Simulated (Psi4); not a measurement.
chromium atom (Cr), septet. Base run: HF/def2-SVP (Psi4 1.11).

Input for Psi4:
```
memory 2 GB

molecule mol {
0 7
Cr    0.000000    0.000000    0.000000
}

set {
  basis def2-svp
  reference uhf
}

energy('scf')
print_variables()
```

Each row names what was changed in the base input (with any setting that the change needs).

```
change                                                           ΔE vs base (kcal/mol)   <S^2>  SCF cycles
---------------------------------------------------------------  ---------------------  ------  ----------
base                                                                             0.000  12.000          11
charge = 0; multiplicity = 5                                                     21.06   7.000          13
charge = 1; multiplicity = 4                                                     233.6   4.168          37
charge = 1; multiplicity = 2                                                     266.3   0.759          13
charge = 2; multiplicity = 7                                                    1350.7  12.001           7
charge = 0; multiplicity = 9                                                     982.9  20.001           8
reference = restricted open-shell                                                0.020       -          11
charge = 0; multiplicity = 5; reference = restricted open-shell                   85.6       -          16
charge = -1; multiplicity = 2                                                        …       …          21
charge = 0; multiplicity = 11                                                        …       …           8
charge = 2; multiplicity = 7; reference = restricted open-shell                 1351.5       -          10
charge = 1; multiplicity = 4; reference = restricted open-shell                      …       -          22
```

Q: What belongs in the gaps?

A: 
- charge = -1; multiplicity = 2, ΔE vs base (kcal/mol): 140.2
- charge = -1; multiplicity = 2, <S^2>: 0.785
- charge = 0; multiplicity = 11, ΔE vs base (kcal/mol): 1963.6
- charge = 0; multiplicity = 11, <S^2>: 30.000
- charge = 1; multiplicity = 4; reference = restricted open-shell, ΔE vs base (kcal/mol): 217.0

Open shells are given as the SCF converged; they aren't shown to be the lowest states, and a large step between rows can be another state. The unrestricted Cr+ quartet (233.6) converged on a higher solution: the lowest UHF solution cannot lie above the restricted open-shell one (217.0). The neutral atom with multiplicity 9 or 11 and the Cr2+ septet need more unpaired electrons than 3d and 4s hold, so they are core-excited states, which is why they lie so high.

All states are at the same geometry, so the differences are vertical. Another spin state of an ion may lie lower. Anions depend strongly on diffuse functions, and one that lies above the neutral species isn't bound at this level. A row whose <S^2> is well above S(S+1) is a mixture of spin states.
